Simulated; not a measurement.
Values are calculated unless marked as measured or tabulated.
Task: The seaborgium ion Sg2+, configuration [Rn] 5f14 6d3 7s1. Level of theory: Dirac Kohn-Sham, PBE, spin-unpolarised, spherical densities, finite nucleus; open shells fill j = l - 1/2 first; Fermi nuclear charge, rms radius 5.97 fm (estimated from 0.836 A^(1/3) + 0.57 fm) (a radial shooting solver on a logarithmic mesh with Libxc functionals).

Spin-orbit splittings of the eigenvalues, e(l+1/2) - e(l-1/2), with zeta = 2 splitting/(2l+1) and mean radii in bohr:

| shell | occ. | splitting (eV) | zeta (eV) | <r> j=l-1/2 | <r> j=l+1/2 |
|---|---|---|---|---|---|
| 2p | 6 | ? | ? | 0.03523 | 0.04757 |
| 3p | 6 | 1903 | 1268 | 0.1093 | 0.1313 |
| 3d | 10 | 346.9 | 138.7 | 0.1122 | 0.1184 |
| 4p | 6 | 529.8 | 353.2 | 0.2488 | 0.2898 |
| 4d | 10 | 90.30 | 36.12 | 0.2820 | 0.2933 |
| 4f | 14 | 25.91 | 7.403 | 0.2738 | 0.2791 |
| 5p | 6 | 144.3 | 96.23 | 0.5181 | 0.6018 |
| 5d | 10 | 20.98 | 8.391 | 0.6470 | 0.6740 |
| 5f | 14 | 3.701 | 1.057 | 0.8523 | 0.8762 |
| 6p | 6 | 25.15 | 16.77 | 1.181 | 1.436 |
| 6d | 3 | 1.704 | 0.6816 | 2.007 | 2.134 |

Estimate the 2p splitting.

Result: 7971 eV (zeta = 5314 eV).

Timing: the run behind this took 0.27 s of wall time on one thread (processor not recorded).
